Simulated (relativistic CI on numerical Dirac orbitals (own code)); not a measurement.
## Inner-shell lines of Pd³²⁺

Computed by Dirac-Coulomb-Breit CI, orbitals from a KLI potential per configuration, QED by a radiative potential, unscaled Slater integrals (own radial code, finite nucleus).

Configuration list (outside the closed core 1s2 2p6): 2s²3s²3p², 2s3s²3p³, 2s3s²3p²4p, 2s3s3p³4p, 2s²3s3p³, 2s3s3p⁴. Levels of other configurations are missing.

The table holds the strongest lines. The upper levels have an inner-shell vacancy. Auger decay, open to those above the ionisation limit, is not computed, and radiative decays to configurations outside the model are missing too. Absolute energies can be off by a few tenths of a per cent, so close lines can change order. LS names give the leading component, which can be well under half, for lower levels too. Brackets number the levels in order of energy.

```
E (eV)                 Upper               Lower   A (s⁻¹)  gA (s⁻¹)
3337.7    2s3s²3p³ ³D°3 [20]   2s²3s²3p² ³P2 [4]  3.07e+13  2.15e+14
3339.2    2s3s²3p³ ³S°1 [17]   2s²3s²3p² ¹D2 [3]  4.95e+13  1.49e+14
3341.3    2s3s²3p³ ¹D°2 [21]   2s²3s²3p² ³P2 [4]  2.81e+13  1.40e+14
3352.8      2s3s3p⁴ ³P2 [30]   2s²3s3p³ ³D°3 [9]  3.47e+13  1.73e+14
3370.6      2s3s3p⁴ ⁵P3 [26]   2s²3s3p³ ⁵S°2 [6]  3.67e+13  2.57e+14
3374.4    2s3s²3p³ ³D°3 [20]   2s²3s²3p² ¹D2 [3]  2.21e+13  1.54e+14
3375.1      2s3s3p⁴ ³P1 [29]   2s²3s3p³ ³D°1 [7]  1.08e+14  3.25e+14
3375.5      2s3s3p⁴ ³P1 [36]  2s²3s3p³ ¹D°2 [12]  6.96e+13  2.09e+14
3376.8    2s3s²3p³ ³S°1 [19]   2s²3s²3p² ³P1 [2]  7.65e+13  2.30e+14
3377.0    2s3s²3p³ ³S°1 [17]   2s²3s²3p² ³P0 [1]  6.47e+13  1.94e+14
3378.0    2s3s²3p³ ¹D°2 [21]   2s²3s²3p² ¹D2 [3]  8.20e+13  4.10e+14
3379.8      2s3s3p⁴ ³D3 [34]   2s²3s3p³ ³D°3 [9]  5.77e+13  4.04e+14
3380.4    2s3s²3p³ ³P°2 [24]   2s²3s²3p² ³P2 [4]  5.77e+13  2.89e+14
3381.9      2s3s3p⁴ ³P2 [27]   2s²3s3p³ ⁵S°2 [6]  6.28e+13  3.14e+14
3382.6      2s3s3p⁴ ³D2 [32]   2s²3s3p³ ³D°2 [8]  4.66e+13  2.33e+14
3383.4    2s3s²3p³ ¹P°1 [25]   2s²3s²3p² ³P2 [4]  7.90e+13  2.37e+14
3386.2      2s3s3p⁴ ³P1 [40]  2s²3s3p³ ¹D°2 [14]  7.27e+13  2.18e+14
3390.0      2s3s3p⁴ ¹D2 [35]   2s²3s3p³ ³D°3 [9]  4.32e+13  2.16e+14
3390.2      2s3s3p⁴ ⁵P1 [28]   2s²3s3p³ ⁵S°2 [6]  4.86e+13  1.46e+14
4285.5  2s3s²3p²4p ¹F°3 [62]   2s²3s²3p² ¹D2 [3]  2.76e+13  1.93e+14
```

Time and hardware: the calculation behind this took 0.38 s on one thread (processor not recorded).
